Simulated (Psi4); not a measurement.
tert-butanol (C₄H₁₀O), singlet, at a GFN2-xTB geometry. Base run: M06-2X/3-21G in Psi4.

Input for Psi4:
```
memory 2 GB

molecule {
0 1
C    -0.09595435   -1.37900221   -0.63235794
C    -0.00858858    0.00214056    0.02848589
C    -0.50866758    1.07957765   -0.94154145
C     1.42871705    0.29720240    0.45618667
O    -0.78289461    0.02189772    1.21917324
H     0.54676794   -1.42221073   -1.50718596
H     0.21686821   -2.14623198    0.07195239
H    -1.11835375   -1.59064795   -0.94283205
H    -0.48794541    2.05242328   -0.45605771
H     0.12084258    1.11507526   -1.82626732
H    -1.53138047    0.86979942   -1.25225042
H     2.08967227    0.29979049   -0.40550846
H     1.76209921   -0.45800822    1.16245756
H     1.47267483    1.26612584    0.94563571
H    -1.70112776   -0.16080754    0.99203142
}

set {
  basis 3-21g
}

energy('m06-2x')
print_variables()
```

The base run was repeated with changes; each row names its change, and settings that it needs were set with it.

```csv
change,ΔE vs base (mEh),SCF cycles,grid points,basis functions
base,0.000,8,316054,65
dft_nuclear_scheme = stratmann,0.009,8,290819,65
dft_spherical_points = 590,-0.007,8,616560,65
basis_guess = sto-3g,0.000,7,316054,65
dft_radial_scheme = multiexp,-0.012,8,335810,65
cholesky_tolerance = 1e-6 (with scf_type cd),0.029,8,316054,65
dft_radial_scheme = becke,-0.017,8,278982,65
ints_tolerance = 1e-8,0.000,8,316054,65
damping_percentage = 20,0.006,15,316054,65
dft_radial_points = 35,6.451,8,150327,65
scf_type = mem_df,0.000,8,316054,65
dft_spherical_points = 194,0.039,8,203167,65
scf_type = dfdirj+link,-0.149,8,316054,65
```
